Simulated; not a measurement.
Saddle point of CH4BClO, singlet (CH₄BClO ([CH3][O][BH][Cl]) → CH₂BClO ([Cl][B]1[CH2][O]1) + H₂; bonds formed: B1–C4, H2–H5; bonds broken: B1–H2, C4–H5), PBE0-D4/def2-TZVP structure:

B1  (0.174, -0.153, 0.643)
H2  (1.450, -0.437, 0.518)
O3  (-0.616, -1.110, -0.023)
C4  (-0.538, 0.076, -0.765)
H5  (1.129, 0.244, -0.114)
Cl6  (-0.108, 0.660, 2.194)
H7  (-1.396, 0.743, -0.696)
H8  (-0.096, -0.022, -1.756)
(Å)

Energies are electronic, without zero-point energy. Barriers and step energies count from the start structure reached by relaxing down the imaginary mode; all methods use the PBE0-D4 structures, on which another method's saddle can fall below an end. Program: an electronic-structure code. Basis: def2-TZVPP, with def2-QZVPP for the basis limit. Cores are frozen in the correlated methods. B3LYP uses VWN-RPA correlation. Extrapolation: Hartree–Fock as exp(−7.88 √X), correlation as X^−2.97.

| method | barrier (eV) | step energy (eV) |
| --- | --- | --- |
| SPW92 | 2.372 | 2.101 |
| PBE-D4 | 2.580 | 1.860 |
| BLYP-D4 | 2.921 | 1.871 |
| r2SCAN-D4 | ? | 1.963 |
| B97M-V | 2.852 | 1.933 |
| PBE0-D4 | 2.799 | 2.033 |
| B3LYP-D4 | 3.072 | 2.024 |
| r2SCAN0-D4 | 2.931 | 2.089 |
| BHLYP-D4 | 3.369 | 2.232 |
| CAM-B3LYP-D4 | 3.144 | 2.115 |
| wB97X-V | ? | 2.046 |
| wB97M-V | 3.010 | 2.009 |
| B2PLYP | 3.109 | 2.016 |
| PBE-QIDH | ? | 2.097 |
| RPA on PBE | 3.091 | 1.942 |
| HF | 3.987 | 2.364 |
| MP2 | 2.976 | 1.962 |
| CCSD | 3.228 | 2.087 |
| CCSD(T) | 3.094 | 2.014 |

(1) Fill in the withheld barriers. (An estimate is asked for; the value comes from the calculation.)

T1 diagnostic: at most 0.015.

## Answers

(1) By the calculation: wB97X-V 3.043; r2SCAN-D4 2.780; PBE-QIDH 2.977 eV. Each is the energy of the saddle less that of the start structure, by the same method.

For comparison, the barrier by CCSD(T) at an estimated basis limit (MP2 extrapolated from triple and quadruple zeta, plus CCSD(T) − MP2 in triple zeta) is 3.080 eV.

Labels in which every atom is bracketed show which atoms are joined, not bond orders.

For scale, one of the runs: CCSD(T)/def2-TZVPP, 191 basis functions, launched by `dft run in.yaml --threads 2 --pin off --events-out ev --progress --plain --max-ram 4352MiB`. The run took 46 s on 2 CPU threads of an Arm Neoverse V2 (shared host), with 2.1 GiB of host memory at its peak.
